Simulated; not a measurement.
Species: Am22+. Configuration: [Xe] 4f14 5d5 (the NIST ground configuration). Calculated with a radial shooting solver on a logarithmic mesh with Libxc functionals: Dirac Kohn-Sham, LB94 model potential, spin-unpolarised, spherical densities, finite nucleus; open shells fill j = l - 1/2 first; Fermi nuclear charge, rms radius 5.9048 fm.

Radial electron density D(r) = 4 pi r^2 rho(r):

| r (bohr) | D(r) (e/bohr) |
|---|---|
| 0.0006069 | 14.17 |
| 0.0007903 | 20.18 |
| 0.001029 | 28.37 |
| 0.001351 | 39.64 |
| 0.001759 | 53.79 |
| 0.00229 | 71.23 |
| 0.002982 | 91.45 |
| 0.003914 | 113.5 |
| 0.005097 | 133.0 |
| 0.006637 | 146.5 |
| 0.008711 | 150.3 |
| 0.01134 | 143.8 |
| 0.01477 | 133.8 |
| 0.01939 | 133.1 |
| 0.02525 | 150.7 |
| 0.03287 | 176.7 |
| 0.0428 | 184.5 |
| 0.05618 | 163.3 |
| 0.07316 | 150.1 |
| 0.09526 | 171.0 |
| 0.125 | 175.9 |
| 0.1628 | 132.0 |
| 0.212 | 114.3 |
| 0.2783 | 130.5 |
| 0.3624 | 98.99 |
| 0.4718 | 52.59 |
| 0.6144 | 35.83 |
| 0.8064 | 20.49 |
| 1.05 | 5.496 |
| 1.367 | 0.5341 |
| 1.795 | 0.01280 |

D(r) has 4 maxima, at r = 0.00830, 0.0402, 0.113, 0.276 bohr, and minima at 0.0172, 0.0709, 0.200 bohr, inside which lie 2.08, 10.88, 30.37 electrons.

The run behind this took 0.12 s on one thread (processor not recorded).
